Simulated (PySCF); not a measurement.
## Finite-field polarisability of Ag⁺ (silver, charge +1)

[Kr] 4d10, closed-shell 1S. All numbers are calculated (PySCF 2.14, scalar relativity through the core potential, in aug-cc-pVTZ-PP with ECP28MDF). Frozen: 4s2 4p6. Energy changes in a uniform field (μhartree):

| axis | F (au) | HF | MP2 | CCSD | CCSD(T) |
| --- | --- | --- | --- | --- | --- |
| x | 0.0049 | -101.198 | -110.540 | -107.305 | -109.557 |
| x | 0.0098 | -404.921 | -442.347 | -429.383 | -438.410 |

(1) Derive α along x at CCSD(T) from the two fields.

(2) And the mean polarisability at each level?

## Answers

(1) With ΔE = −αF²/2 − γF⁴/24, α = −(16 ΔE(F) − ΔE(2F))/(6F²) = 9.125 bohr³.

(2) HF 8.429, MP2 9.207, CCSD 8.937, CCSD(T) 9.125 bohr³.
